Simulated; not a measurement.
Computed with an electronic-structure code on PBE0-D4/def2-TZVP structures; ΔE is electronic, products minus reactants. CBS: MP2 limit from def2 TZ/QZ plus the TZ coupled-cluster correction, frozen cores. DFT in def2-TZVPP. B3LYP here is the variant with VWN-RPA as its local correlation; programs differ in this. Elements past krypton have def2 core potentials. For Sn outer-core shells are correlated without core-valence functions, which leaves a few kJ/mol of doubt a bond. One conformer a species, not always the lowest.

Reaction (formal exchange of groups at a B–Sn bond): `[CH3][SnH]([F])[BH]Cl` + `[CH3][SnH3]` → `ClB[CH2][SnH3]` + `[CH3][SnH2][F]`

```
             level  ΔE (kcal/mol)  difference from CCSD(T)/CBS
            PBE-D4          -10.3                         -0.1
           PBE0-D4          -10.9                         -0.7
          B3LYP-D4          -10.8                         -0.6
           ωB97X-V          -10.8                         -0.6
           ωB97M-V          -11.5                         -1.3
            B2PLYP          -10.5                         -0.3
               PBE           -9.8                          0.4
              PBE0          -10.6                         -0.4
             B3LYP          -10.0                          0.2
     HF/def2-TZVPP          -11.0                         -0.8
    MP2/def2-TZVPP          -11.6                         -1.4
CCSD(T)/def2-TZVPP          -10.7                         -0.5
     HF/def2-QZVPP          -11.1                         -0.9
    MP2/def2-QZVPP          -11.4                         -1.2
     MP2/CBS(def2)          -11.2                         -1.0
    CCSD/CBS(def2)          -10.1                          0.1
       CCSD(T)/CBS          -10.2                            0
```

Largest T1 diagnostic among the species: 0.013.

The D4 term adds −0.8 kcal/mol with B3LYP and −0.4 kcal/mol with PBE0; it sums over pairs of atoms, weighted by their polarisabilities, and B3LYP, whose exchange is more repulsive, gets the larger term. From PBE to PBE0 (25 % exact exchange), in def2-TZVPP and without D4, ΔE moves by −0.8 kcal/mol.

CCSD(T)/CBS has its own doubt, a few kJ/mol and more with outer-core shells, so smaller differences from it don't rank the levels.

Wall-clock times of runs on species here (8 to 10 atoms): PBE-D4/def2-TZVPP single point (4 runs), 0.9 to 2.8 s each; B3LYP-D4/def2-TZVPP single point (4 runs), 1.2 to 5.5 s each; B97M-V/def2-TZVPP single point (3 runs), 2.5 to 11 s each; wB97M-V/def2-TZVPP single point (4 runs), 3.3 to 14 s each; PBE0-D4/def2-TZVP relaxation (4 runs), 4.8 to 63 s each; CCSD(T)/def2-TZVPP single point (4 runs), 12 s to 4.9 min each. They ran on 2 to 4 threads of Arm Neoverse V1 (where recorded). Some hosts were shared, and the program was a development build.
